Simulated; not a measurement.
Values are calculated unless marked as measured or tabulated.
Excited configurations of the bohrium ion Bh+: one electron is placed in a higher orbital outside [Rn] 5f14 6d4 7s1. The ground configuration is [Rn] 5f14 6d4 7s2. Level of theory: scalar-relativistic Kohn-Sham, BLYP, spin-polarised, spherical densities, finite nucleus; open shells are filled with parallel spins first (spin-orbit coupling, left out, can overturn this in heavy ions); Fermi nuclear charge, rms radius 5.97 fm (estimated from 0.836 A^(1/3) + 0.57 fm) (a radial shooting solver on a logarithmic mesh with Libxc functionals). Excitation = E - E(ground); binding = E(ion) - E, where the ion is the core of charge +2; n* = 2/sqrt(2 binding) in atomic units, and the quantum defect is n - n*.

outer orbital  excitation (eV)  binding (eV)     n*  quantum defect  <r> (bohr)
6f                      13.953         3.661  3.856           2.144       7.781
7p                       6.505        11.109  2.213           4.787       3.684
7d                      12.248         5.366  3.185           3.815       6.360
7f                      15.001         2.613  4.564           2.436       13.08

The Delta-SCF ionisation energy is 17.614 eV (NIST Atomic Spectra Database: 17.5 eV, semi-empirical). Self-interaction in the functional shifts the binding energies and quantum defects, so they are the method's values and not measured ones. Open shells are spherical and high-spin; term and fine-structure splittings are not resolved. Spin-orbit splitting is averaged out at the scalar-relativistic level.

Run times: 6 timed runs behind this needed 0.34 to 0.64 s of wall time each (median 0.36 s), on one thread (processor not recorded).
